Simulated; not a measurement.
All-electron atom: the seaborgium ion Sg2+ in [Rn] 5f14 6d2 7s1 7p1 (not the ground configuration).

All-electron calculation, Dirac Kohn-Sham, PBEsol, spin-unpolarised, spherical densities, point nucleus; open shells are shared between the two j in proportion to 2j + 1. Program: a radial shooting solver on a logarithmic mesh with Libxc functionals.

Energy parts (eV):
total: -1110703.64
kinetic: 1519177.22
electron-nucleus: -3013820.84
Hartree: 400814.18
exchange-correlation: -16874.20

Orbitals (lengths in bohr, moments of r in powers of bohr; r(max) is where P^2 peaks; r(90%) holds 90 % of the orbital's charge):
orbital,occ.,eigenvalue (eV),<r^4>,r(90%),r(max),<r^2>,small-component weight
1s1/2,2,-165911.0,8.686e-08,0.0204,0.006026,0.0001688,1.81e-01
2s1/2,2,-32847.92,0.00001086,0.0715,0.03828,0.002428,4.39e-02
2p1/2,2,-31776.65,5.911e-06,0.0610,0.02593,0.001611,4.40e-02
2p3/2,4,-23784.37,0.00001510,0.0775,0.03693,0.002765,3.45e-02
3s1/2,2,-8667.333,0.0003888,0.174,0.1095,0.01592,1.53e-02
3p1/2,2,-8188.633,0.0003213,0.167,0.1004,0.01409,1.53e-02
3p3/2,4,-6279.818,0.0006326,0.197,0.1219,0.02009,1.25e-02
3d3/2,4,-5582.017,0.0003855,0.175,0.09255,0.01480,1.24e-02
3d5/2,6,-5235.370,0.0004609,0.183,0.09794,0.01634,1.17e-02
4s1/2,2,-2405.726,0.007425,0.362,0.2425,0.07203,5.86e-03
4p1/2,2,-2183.218,0.007316,0.361,0.2376,0.07068,5.75e-03
4p3/2,4,-1651.577,0.01320,0.418,0.2775,0.09551,4.66e-03
4d3/2,4,-1318.194,0.01281,0.417,0.2636,0.09169,4.44e-03
4d5/2,6,-1227.957,0.01485,0.432,0.2742,0.09896,4.20e-03
4f5/2,6,-788.8858,0.01286,0.419,0.2262,0.08681,3.85e-03
4f7/2,8,-762.9907,0.01378,0.426,0.2307,0.09007,3.76e-03
5s1/2,2,-599.9531,0.1138,0.712,0.4876,0.2858,2.13e-03
5p1/2,2,-505.4019,0.1285,0.735,0.4954,0.3014,2.02e-03
5p3/2,4,-360.1700,0.2347,0.854,0.5727,0.4069,1.58e-03
5d3/2,4,-226.3268,0.3354,0.936,0.5985,0.4753,1.35e-03
5d5/2,6,-205.3265,0.3961,0.976,0.6216,0.5159,1.26e-03
6s1/2,2,-112.4404,2.390,1.53,0.9980,1.297,5.61e-04
6p1/2,2,-81.9657,3.504,1.68,1.066,1.550,4.69e-04
6p3/2,4,-56.2936,7.601,2.04,1.272,2.270,3.20e-04
5f5/2,6,-53.0819,1.339,1.31,0.6980,0.8561,8.03e-04
5f7/2,8,-49.3704,1.513,1.35,0.7126,0.9053,7.66e-04
6d3/2,0.8,-23.9425,29.96,2.89,1.606,4.290,1.66e-04
7s1/2,1,-23.7985,81.18,3.70,2.345,7.524,9.81e-05
6d5/2,1.2,-22.0566,37.55,3.07,1.696,4.804,1.47e-04
7p1/2,0.333333,-17.2214,154.1,4.35,2.717,10.30,7.13e-05
7p3/2,0.666667,-13.8453,295.0,5.11,3.248,14.33,5.34e-05
7d3/2,0,-7.4156,1333,7.47,4.733,30.30,2.95e-05
7d5/2,0,-7.1243,1535,7.74,4.946,32.58,2.80e-05
6f5/2,0,-5.4628,1566,7.85,4.381,31.05,1.75e-05
6f7/2,0,-5.4275,1617,7.92,4.434,31.63,1.74e-05

The highest occupied level is 7p3/2 at -13.845 eV. Summed over all electrons, <r^2> = 67.85 bohr^2, which gives a Langevin (diamagnetic) susceptibility term of -53.7 x 10^-6 cm^3/mol.

Cost: the run behind this took 0.3 s of wall time on one thread (processor not recorded).
